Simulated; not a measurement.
Values are calculated unless marked as measured or tabulated.
Problem. Coulomb parameter of the 3d shell of the nickel ion Ni+ in the model configuration [Ar] 3d7.5 4p1.5, as a second difference U = [E(n + 1) + E(n - 1) - 2 E(n)] / (1)^2 with all orbitals relaxed. "Bare": the charge of the atom changes with n. "Screened": the 4p shell takes up the change at fixed total charge, which measures U(3d,3d) + U(4p,4p) - 2 U(3d,4p). Code: a radial shooting solver on a logarithmic mesh with Libxc functionals. Model: scalar-relativistic Kohn-Sham, BLYP, spin-unpolarised, spherical densities, finite nucleus; Fermi nuclear charge, rms radius 3.7757 fm. Estimate both.

Solution. U(bare) = 15.746 eV, U(screened by 4p) = 5.744 eV, against the Slater integral F0(3d,3d) = 26.765 eV with frozen orbitals.

Run times: 5 timed runs behind this took 0.07 to 0.08 s of wall time each (median 0.07 s), on one thread (processor not recorded).
